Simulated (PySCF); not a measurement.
B(NCMe)Me3 (SMILES CC#N->B(C)(C)C)

Cartesian coordinates in Å; atom numbers follow the order of the lines, from 1:
```xyz
19

B    -0.001    0.005   -0.794
N     0.000   -0.001    0.685
C     0.002   -0.008    1.834
C     0.004   -0.017    3.265
H     0.505    0.877    3.638
H     0.531   -0.900    3.627
H    -1.021   -0.034    3.634
C     1.573    0.008   -1.237
H     1.654    0.016   -2.320
H     2.103   -0.873   -0.879
H     2.103    0.884   -0.866
C    -0.790    1.369   -1.231
H    -0.828    1.444   -2.314
H    -0.297    2.266   -0.861
H    -1.816    1.385   -0.868
C    -0.788   -1.358   -1.239
H    -1.810   -1.384   -0.865
H    -0.285   -2.257   -0.887
H    -0.839   -1.420   -2.323
```

Method used: GIAO BP86/def2-SVP magnetisability, rotational g tensor and spin-rotation constants, non-relativistic, gas phase (PySCF 2.14.0). Geometry: GFN2-xTB.

How diamagnetic is it, and how anisotropic?

Isotropic -1367 × 10⁻³⁰ J/T², or -82.3 × 10⁻⁶ cm³/mol; principal values -1471, -1315, -1315 × 10⁻³⁰ J/T², anisotropy 155 × 10⁻³⁰ J/T² (root of half the summed squared differences of the principal values). The susceptibility is in cgs units.

Split it along the inertial axes a, b, c into diamagnetic and paramagnetic parts about the centre of mass, with the quadrupole moment.


| axis | χ (10⁻⁶ cm³/mol) | diamagnetic (10⁻⁶ cm³/mol) | paramagnetic (10⁻⁶ cm³/mol) | summed x² of all electrons (Å²) | quadrupole Θ (D Å) |
| --- | --- | --- | --- | --- | --- |
| a | -88.6 | -454.4 | 365.8 | 184.2 | +14.20 |
| b | -79.2 | -1008.7 | 929.5 | 53.6 | -7.10 |
| c | -79.2 | -1008.7 | 929.5 | 53.6 | -7.10 |

Anisotropies 2χaa − χbb − χcc = -18.7 and 2χbb − χaa − χcc = +9.4 × 10⁻⁶ cm³/mol. Θ is traceless in Buckingham's convention.

And the rotational g tensor?


```
axis  rotational constant (GHz)        g  nuclear part  electronic part
   a                     3.8241  +0.0074        0.6646          -0.6572
   b                     1.4006  +0.0048        0.6164          -0.6116
   c                     1.4004  +0.0048        0.6163          -0.6115
```
Prolate top; isotopes 11B, 12C, 1H, 14N; no vibrational averaging.

Cost: the PySCF run behind this (19 atoms in its input) took 29 s (wall time) on one thread of Arm Neoverse V2, with a peak memory of 0.47 GiB. The host was shared with other jobs, which can slow a run.
